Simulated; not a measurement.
Consider the cleavage of the Si–Al bond: `C[S][Al]([OH])[SiH3]` + `NC(O)(O)F` → `OC(O)(F)N[SiH3]` + `C[S][AlH][OH]`.

Calculated with an electronic-structure code (gas phase, PBE0-D4/def2-TZVP geometries, no zero-point term in ΔE). CCSD(T)/CBS is the MP2 limit (def2-TZVPP, def2-QZVPP) plus CCSD(T) − MP2 in def2-TZVPP, frozen cores. Each species was taken in one conformer, which may not be the lowest.

`C[S][Al]([OH])[SiH3]`:

Z-matrix (Å, degrees):
```
C
S 1 1.822
H 1 1.090 2 112.2
H 1 1.089 2 108.4 3 -119.9
H 1 1.089 2 109.2 3 121.0
Al 2 2.178 1 101.8 3 -8.1
Si 6 2.444 2 122.4 1 0.9
O 6 1.694 2 119.1 1 -179.0
H 7 1.491 6 111.2 2 51.6
H 7 1.491 6 110.8 2 -67.0
H 7 1.488 6 111.7 2 172.4
H 8 0.956 6 124.8 2 0.6
```

`NC(O)(O)F`:

Z-matrix (Å, degrees):
```
C
O 1 1.369
O 1 1.372 2 108.4
N 1 1.416 2 113.1 3 -124.6
F 1 1.384 2 108.5 3 117.9
H 2 0.964 1 108.0 3 -45.8
H 3 0.963 1 107.1 2 -175.2
H 4 1.012 1 109.5 2 53.6
H 4 1.012 1 110.1 2 -66.4
```

`OC(O)(F)N[SiH3]`:

Z-matrix (Å, degrees):
```
C
O 1 1.377
F 1 1.379 2 108.2
O 1 1.381 2 113.5 3 -113.3
N 1 1.402 2 106.7 3 121.1
H 2 0.963 1 107.7 3 49.7
H 4 0.963 1 106.5 2 -68.9
Si 5 1.741 1 123.3 2 -28.2
H 5 1.007 1 112.2 2 177.5
H 8 1.482 5 111.3 1 74.1
H 8 1.486 5 104.0 1 -168.1
H 8 1.485 5 113.2 1 -49.3
```

`C[S][AlH][OH]`:

Z-matrix (Å, degrees):
```
C
S 1 1.823
H 1 1.090 2 111.8
H 1 1.089 2 108.8 3 120.5
H 1 1.089 2 108.7 3 -120.4
Al 2 2.172 1 100.3 3 -0.7
O 6 1.690 2 120.9 1 180.0
H 6 1.575 2 120.1 1 -0.1
H 7 0.955 6 125.0 2 -0.1
```

```tsv
species	CCSD(T)/CBS(def2) energy (Eh)
`C[S][Al]([OH])[SiH3]`	-1046.40398
`NC(O)(O)F`	-345.31744
`OC(O)(F)N[SiH3]`	-635.61324
`C[S][AlH][OH]`	-756.12026
```

**Question.** Work out ΔE.

**Answer.** ΔE = (-635.61324) + (-756.12026) − (-1046.40398) − (-345.31744) = -0.01208 Eh = -31.7 kJ/mol.

Largest T1 diagnostic among the species: 0.013.

In def2-TZVPP, CCSD(T) changes the Hartree–Fock value by +15.0 kJ/mol (the triples alone add +2.1 kJ/mol) and MP2 changes it by +5.4 kJ/mol. From PBE to PBE0 (25 % exact exchange), in def2-TZVPP and without D4, ΔE moves by −6.0 kJ/mol.

Wall times of runs on species here (9 to 12 atoms): PBE0-D4/def2-TZVPP single point (4 runs), 2.7 to 4.7 s each on 2 to 4 threads; PBE0-D4/def2-TZVP relaxation (4 runs), 23 to 46 s each on 2 to 4 threads; MP2/def2-QZVPP single point (4 runs), 20 to 31 s each on 2 to 4 threads; PBE0-D4/def2-TZVP vibrational analysis (2 runs), 1.8 to 2.5 min each on 2 threads; CCSD(T)/def2-TZVPP single point (4 runs), 99 s to 6.2 min each on 2 to 4 threads. They ran on various AMD EPYC and Arm Neoverse processors. The hosts were shared, and the program was a development build.
